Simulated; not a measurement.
**Molecular dynamics of CH10AlNSi2**

Input file:

```yaml
crystal:
  periodic: [false, false, false]
  atoms:
    - { symbol: "N", position_ang: [-2.582641, 0.151691, 0.514783] }
    - { symbol: Al, position_ang: [-1.933636, -0.957928, -0.756619] }
    - { symbol: Si, position_ang: [0.501036, -1.040724, -1.147096] }
    - { symbol: C, position_ang: [1.601642, -0.420577, 0.328918] }
    - { symbol: Si, position_ang: [1.358073, 1.435774, 0.754115] }
    - { symbol: H, position_ang: [-3.575745, 0.236433, 0.734177] }
    - { symbol: H, position_ang: [-2.010298, 0.773719, 1.086812] }
    - { symbol: H, position_ang: [-3.046722, -1.829033, -1.544806] }
    - { symbol: H, position_ang: [0.868219, -0.209454, -2.371402] }
    - { symbol: H, position_ang: [0.925371, -2.463631, -1.493379] }
    - { symbol: H, position_ang: [1.38087, -1.027354, 1.225542] }
    - { symbol: H, position_ang: [2.661928, -0.590852, 0.066884] }
    - { symbol: H, position_ang: [2.349156, 1.910746, 1.79987] }
    - { symbol: H, position_ang: [-0.033699, 1.679143, 1.31134] }
    - { symbol: H, position_ang: [1.514745, 2.301347, -0.479639] }
basis:
  gaussian: { orbitals: "6-31G" }
hamiltonian:
  xc: pbe
  dispersion: d4
md:
  timestep: 0.25
  n_steps: 100
  ensemble: nve
  temperature: 1000.0
  initial_velocities: maxwell_boltzmann
  seed: 487504
scf:
  lower_state_search: "off"
```

Command:

```bash
$ dft run input.yaml --threads 1 --pin off --max-ram 2048MiB --backend cpu --events-out ev --progress --plain --runs-dir out
```

It starts from a relaxed structure.

Output, in part (one step line in 2, the closing report, with atoms numbered from 0):

```
md step     0: t =     0.00 fs  T =  1000.0 K  F+E_penalty+E_count = -25023.87722607 eV  E_kin = 1.680380 eV  conserved = -25022.19684609 eV  (16 SCF iters)
md step     2: t =     0.50 fs  T =   981.0 K  F+E_penalty+E_count = -25023.84535141 eV  E_kin = 1.648512 eV  conserved = -25022.19683969 eV  (20 SCF iters)
md step     4: t =     1.00 fs  T =   927.2 K  F+E_penalty+E_count = -25023.75449618 eV  E_kin = 1.557978 eV  conserved = -25022.19651836 eV  (20 SCF iters)
md step     6: t =     1.50 fs  T =   851.3 K  F+E_penalty+E_count = -25023.62636955 eV  E_kin = 1.430429 eV  conserved = -25022.19594077 eV  (20 SCF iters)
md step     8: t =     2.00 fs  T =   774.6 K  F+E_penalty+E_count = -25023.49698189 eV  E_kin = 1.301592 eV  conserved = -25022.19539020 eV  (20 SCF iters)
md step    10: t =     2.50 fs  T =   716.8 K  F+E_penalty+E_count = -25023.39967558 eV  E_kin = 1.204475 eV  conserved = -25022.19520041 eV  (14 SCF iters)
md step    12: t =     3.00 fs  T =   684.8 K  F+E_penalty+E_count = -25023.34617185 eV  E_kin = 1.150737 eV  conserved = -25022.19543473 eV  (14 SCF iters)
md step    14: t =     3.50 fs  T =   670.6 K  F+E_penalty+E_count = -25023.32276735 eV  E_kin = 1.126928 eV  conserved = -25022.19583900 eV  (20 SCF iters)
md step    16: t =     4.00 fs  T =   659.6 K  F+E_penalty+E_count = -25023.30453880 eV  E_kin = 1.108421 eV  conserved = -25022.19611796 eV  (20 SCF iters)
md step    18: t =     4.50 fs  T =   640.6 K  F+E_penalty+E_count = -25023.27262807 eV  E_kin = 1.076461 eV  conserved = -25022.19616666 eV  (19 SCF iters)
md step    20: t =     5.00 fs  T =   610.2 K  F+E_penalty+E_count = -25023.22145635 eV  E_kin = 1.025409 eV  conserved = -25022.19604730 eV  (19 SCF iters)
md step    22: t =     5.50 fs  T =   571.4 K  F+E_penalty+E_count = -25023.15603673 eV  E_kin = 0.960171 eV  conserved = -25022.19586549 eV  (19 SCF iters)
md step    24: t =     6.00 fs  T =   529.8 K  F+E_penalty+E_count = -25023.08602357 eV  E_kin = 0.890328 eV  conserved = -25022.19569571 eV  (19 SCF iters)
md step    26: t =     6.50 fs  T =   491.3 K  F+E_penalty+E_count = -25023.02112370 eV  E_kin = 0.825554 eV  conserved = -25022.19556935 eV  (14 SCF iters)
md step    28: t =     7.00 fs  T =   460.2 K  F+E_penalty+E_count = -25022.96888228 eV  E_kin = 0.773391 eV  conserved = -25022.19549160 eV  (14 SCF iters)
md step    30: t =     7.50 fs  T =   439.6 K  F+E_penalty+E_count = -25022.93408943 eV  E_kin = 0.738632 eV  conserved = -25022.19545740 eV  (14 SCF iters)
md step    32: t =     8.00 fs  T =   430.5 K  F+E_penalty+E_count = -25022.91887615 eV  E_kin = 0.723413 eV  conserved = -25022.19546283 eV  (14 SCF iters)
md step    34: t =     8.50 fs  T =   432.9 K  F+E_penalty+E_count = -25022.92289380 eV  E_kin = 0.727387 eV  conserved = -25022.19550702 eV  (14 SCF iters)
md step    36: t =     9.00 fs  T =   445.0 K  F+E_penalty+E_count = -25022.94332658 eV  E_kin = 0.747733 eV  conserved = -25022.19559341 eV  (14 SCF iters)
md step    38: t =     9.50 fs  T =   463.6 K  F+E_penalty+E_count = -25022.97472793 eV  E_kin = 0.779001 eV  conserved = -25022.19572714 eV  (19 SCF iters)
md step    40: t =    10.00 fs  T =   483.8 K  F+E_penalty+E_count = -25023.00886615 eV  E_kin = 0.812959 eV  conserved = -25022.19590689 eV  (19 SCF iters)
md step    42: t =    10.50 fs  T =   499.2 K  F+E_penalty+E_count = -25023.03496374 eV  E_kin = 0.838847 eV  conserved = -25022.19611674 eV  (19 SCF iters)
md step    44: t =    11.00 fs  T =   502.6 K  F+E_penalty+E_count = -25023.04094987 eV  E_kin = 0.844641 eV  conserved = -25022.19630876 eV  (19 SCF iters)
md step    46: t =    11.50 fs  T =   488.1 K  F+E_penalty+E_count = -25023.01658836 eV  E_kin = 0.820194 eV  conserved = -25022.19639417 eV  (19 SCF iters)
md step    48: t =    12.00 fs  T =   453.9 K  F+E_penalty+E_count = -25022.95893952 eV  E_kin = 0.762678 eV  conserved = -25022.19626109 eV  (19 SCF iters)
md step    50: t =    12.50 fs  T =   406.3 K  F+E_penalty+E_count = -25022.87856473 eV  E_kin = 0.682700 eV  conserved = -25022.19586459 eV  (19 SCF iters)
md step    52: t =    13.00 fs  T =   360.5 K  F+E_penalty+E_count = -25022.80116860 eV  E_kin = 0.605821 eV  conserved = -25022.19534756 eV  (14 SCF iters)
md step    54: t =    13.50 fs  T =   335.2 K  F+E_penalty+E_count = -25022.75831546 eV  E_kin = 0.563286 eV  conserved = -25022.19502996 eV  (14 SCF iters)
md step    56: t =    14.00 fs  T =   341.4 K  F+E_penalty+E_count = -25022.76889719 eV  E_kin = 0.573749 eV  conserved = -25022.19514853 eV  (14 SCF iters)
md step    58: t =    14.50 fs  T =   375.1 K  F+E_penalty+E_count = -25022.82587801 eV  E_kin = 0.630269 eV  conserved = -25022.19560893 eV  (14 SCF iters)
md step    60: t =    15.00 fs  T =   419.8 K  F+E_penalty+E_count = -25022.90152439 eV  E_kin = 0.705435 eV  conserved = -25022.19608930 eV  (19 SCF iters)
md step    62: t =    15.50 fs  T =   457.8 K  F+E_penalty+E_count = -25022.96568400 eV  E_kin = 0.769337 eV  conserved = -25022.19634682 eV  (18 SCF iters)
md step    64: t =    16.00 fs  T =   478.6 K  F+E_penalty+E_count = -25023.00055011 eV  E_kin = 0.804203 eV  conserved = -25022.19634714 eV  (18 SCF iters)
md step    66: t =    16.50 fs  T =   480.6 K  F+E_penalty+E_count = -25023.00384595 eV  E_kin = 0.807667 eV  conserved = -25022.19617870 eV  (19 SCF iters)
md step    68: t =    17.00 fs  T =   469.1 K  F+E_penalty+E_count = -25022.98417869 eV  E_kin = 0.788231 eV  conserved = -25022.19594737 eV  (19 SCF iters)
md step    70: t =    17.50 fs  T =   451.8 K  F+E_penalty+E_count = -25022.95485880 eV  E_kin = 0.759136 eV  conserved = -25022.19572311 eV  (19 SCF iters)
md step    72: t =    18.00 fs  T =   436.7 K  F+E_penalty+E_count = -25022.92935393 eV  E_kin = 0.733809 eV  conserved = -25022.19554526 eV  (14 SCF iters)
md step    74: t =    18.50 fs  T =   430.4 K  F+E_penalty+E_count = -25022.91864140 eV  E_kin = 0.723210 eV  conserved = -25022.19543112 eV  (14 SCF iters)
md step    76: t =    19.00 fs  T =   437.1 K  F+E_penalty+E_count = -25022.92985507 eV  E_kin = 0.734467 eV  conserved = -25022.19538772 eV  (14 SCF iters)
md step    78: t =    19.50 fs  T =   458.4 K  F+E_penalty+E_count = -25022.96571769 eV  E_kin = 0.770304 eV  conserved = -25022.19541404 eV  (14 SCF iters)
md step    80: t =    20.00 fs  T =   493.3 K  F+E_penalty+E_count = -25023.02450548 eV  E_kin = 0.828999 eV  conserved = -25022.19550658 eV  (14 SCF iters)
md step    82: t =    20.50 fs  T =   538.4 K  F+E_penalty+E_count = -25023.10035211 eV  E_kin = 0.904694 eV  conserved = -25022.19565818 eV  (14 SCF iters)
md step    84: t =    21.00 fs  T =   587.9 K  F+E_penalty+E_count = -25023.18378450 eV  E_kin = 0.987926 eV  conserved = -25022.19585815 eV  (19 SCF iters)
md step    86: t =    21.50 fs  T =   634.7 K  F+E_penalty+E_count = -25023.26257628 eV  E_kin = 1.066492 eV  conserved = -25022.19608395 eV  (19 SCF iters)
md step    88: t =    22.00 fs  T =   670.7 K  F+E_penalty+E_count = -25023.32338614 eV  E_kin = 1.127099 eV  conserved = -25022.19628725 eV  (19 SCF iters)
md step    90: t =    22.50 fs  T =   689.4 K  F+E_penalty+E_count = -25023.35491344 eV  E_kin = 1.158527 eV  conserved = -25022.19638690 eV  (19 SCF iters)
md step    92: t =    23.00 fs  T =   688.2 K  F+E_penalty+E_count = -25023.35280958 eV  E_kin = 1.156517 eV  conserved = -25022.19629292 eV  (19 SCF iters)
md step    94: t =    23.50 fs  T =   671.6 K  F+E_penalty+E_count = -25023.32458442 eV  E_kin = 1.128597 eV  conserved = -25022.19598755 eV  (19 SCF iters)
md step    96: t =    24.00 fs  T =   651.2 K  F+E_penalty+E_count = -25023.28990649 eV  E_kin = 1.094299 eV  conserved = -25022.19560715 eV  (19 SCF iters)
md step    98: t =    24.50 fs  T =   640.7 K  F+E_penalty+E_count = -25023.27195827 eV  E_kin = 1.076553 eV  conserved = -25022.19540539 eV  (14 SCF iters)
md step   100: t =    25.00 fs  T =   647.0 K  F+E_penalty+E_count = -25023.28282019 eV  E_kin = 1.087284 eV  conserved = -25022.19553570 eV  (14 SCF iters)
Total energy: -25023.28287281 eV, -919.5886841853 hartree
Atom 0 at    -2.669593     0.052235     0.665840 Å, force     0.496153    -0.961329    -1.090760 eV/Å
Atom 1 at    -1.904992    -0.824451    -0.777887 Å, force    -0.340716     0.298804    -0.301658 eV/Å
Atom 2 at     0.589537    -1.014773    -1.096233 Å, force    -1.123694    -0.563208    -0.269522 eV/Å
Atom 3 at     1.601856    -0.514335     0.425333 Å, force    -2.590368     0.536057     1.578768 eV/Å
Atom 4 at     1.293080     1.388134     0.608732 Å, force    -0.460639    -0.292244     0.939588 eV/Å
Atom 5 at    -3.630308    -0.126634     0.959277 Å, force     0.098402     0.389321     0.171409 eV/Å
Atom 6 at    -2.070852     0.591335     1.286149 Å, force    -0.283244     0.085024     0.344168 eV/Å
Atom 7 at    -2.902027    -1.445926    -2.010778 Å, force     0.320432     0.208629     0.730584 eV/Å
Atom 8 at     1.063428    -0.112562    -2.274570 Å, force    -0.056095    -0.541453     0.326275 eV/Å
Atom 9 at     0.696787    -2.532391    -1.365150 Å, force     0.273846     0.338288    -0.248870 eV/Å
Atom 10 at     1.503556    -1.086192     1.396143 Å, force    -0.651360     0.469255    -0.823292 eV/Å
Atom 11 at     2.591900    -0.620482     0.211571 Å, force     3.613641    -0.273857    -0.969372 eV/Å
Atom 12 at     2.066390     1.858581     1.821718 Å, force     0.144125     0.286195    -0.093893 eV/Å
Atom 13 at    -0.189528     1.722332     0.940915 Å, force     0.502072    -0.156166    -0.258678 eV/Å
Atom 14 at     1.688497     2.063679    -0.674980 Å, force     0.057444     0.176686    -0.034746 eV/Å
Dipole moment:     0.078991     0.039938     0.377714 e Å
```

All steps were run. The conserved energy stayed within 0.13 meV per atom of its start (net change 0.087 meV per atom), so the integration is sound. A run of 0.025 ps of so small a system gives no equilibrium averages. Limits of this set-up: no polarisation functions.

The same pairs are bonded in the first frame and the last. Pairs count as bonded within 1.25 times the sum of covalent radii (0.12 Å more for H–H).

Last frame:

```xyz
15
Properties=species:S:1:pos:R:3
N -2.670 0.052 0.666
Al -1.905 -0.825 -0.778
Si 0.590 -1.015 -1.096
C 1.602 -0.514 0.425
Si 1.293 1.388 0.609
H -3.630 -0.127 0.959
H -2.071 0.591 1.286
H -2.902 -1.446 -2.011
H 1.063 -0.113 -2.275
H 0.697 -2.532 -1.365
H 1.504 -1.086 1.396
H 2.592 -0.621 0.212
H 2.066 1.859 1.822
H -0.190 1.722 0.941
H 1.688 2.064 -0.675
```

Time of the run: 7.8 min on 1 thread of Arm Neoverse V1 (shared host), peak memory 0.14 GiB.
